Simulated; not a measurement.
Values are calculated unless marked as measured or tabulated.
Correlation energies from several functionals, in hartree. Species: Mn7+ [Ar]; Mc [Rn] 5f14 6d10 7s2 7p3. Code: a radial shooting solver on a logarithmic mesh with Libxc functionals. Model: non-relativistic Kohn-Sham, PBE, spin-polarised, spherical densities, point nucleus. Every spin shell is full or empty, so the densities are truly spherical. Functionals are evaluated on that one density, not self-consistently.

| functional | Mn7+ | Mc |
|---|---|---|
| PW92 | -1.6772 | -12.518 |
| VWN5 | -1.6851 | -12.566 |
| Wigner | -0.96799 | -6.1785 |
| Chachiyo | -1.6525 | -12.395 |
| LYP | -0.84273 | -6.3906 |
| P86 | -0.92339 | -8.5161 |
| AM05 | -1.5305 | -11.885 |
| OP (B88) | -0.83124 | -6.3060 |
| revTPSS | -0.81089 | -7.6634 |
| SCAN | -0.77782 | -7.6690 |
| Tao-Mo | -0.73952 | -7.4853 |

Of two timed runs behind this, the shorter took 0.12 s of wall time and the longer 0.35 s, on one thread (processor not recorded).
